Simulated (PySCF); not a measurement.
The numbers below are computed, except where a source is named.
CH5GeO

CH5GeO is a small molecule (built as: Ge site whose three back bonds go to H, H, OCH3), neutral, doublet. The structure, one conformer, was relaxed in the gas phase by PBE0-D3(BJ)/def2-SVP. No frequency run checks that it is a minimum.

SMILES: C[O][GeH2]

```xyz
8

Ge    1.309   -0.936   -0.254
O     0.423    0.612   -0.158
C    -0.973    0.663   -0.142
H     2.753   -0.549    0.151
H     0.649   -1.905    0.777
H    -1.399    0.627   -1.162
H    -1.430   -0.157    0.445
H    -1.285    1.616    0.315
```
Atoms count from 1 in this order.

EPR values by unrestricted B3LYP, IGLO-III on C O, def2-TZVP-core on Ge, pcH-1 on H (-core: s and p functions uncontracted, three tight s functions added).

(1) Predict g and the largest hyperfine couplings. Where does the spin sit?

(2) How do the isotropic couplings move with BHandHLYP?

Answers

(1) g = 1.9981, 2.0021, 2.0133. The spin sits on Ge1 (73 %, bonded to 1 O + 2 H) by Mulliken populations.
| atom | isotope | isotropic (MHz) | dipolar, principal values (MHz) |
| --- | --- | --- | --- |
| Ge1 | 73Ge | -246.8 | -56.6, 27.9, 28.7 |
| H5 | 1H | 157.0 | -5.9, 1.0, 4.9 |
| H4 | 1H | 144.5 | -6.0, 0.7, 5.2 |
| O2 | 17O | -18.0 | -49.5, 24.1, 25.4 |
| H6 | 1H | 8.9 | -2.6, -1.6, 4.2 |
| H8 | 1H | 8.5 | -1.9, -1.6, 3.5 |

(2) Ge1 -246.8 to -267.1 MHz, H5 157.0 to 157.4 MHz, H4 144.5 to 144.8 MHz, O2 -18.0 to -24.6 MHz.

Hyperfine couplings lack scalar relativity, which matters from Cu on.

Of two timed runs behind this (inputs of 8 atoms), the shorter needed 94 s of wall time and the longer 1.8 min, on one thread of Arm Neoverse N1. The hosts were shared, so the times are rough.
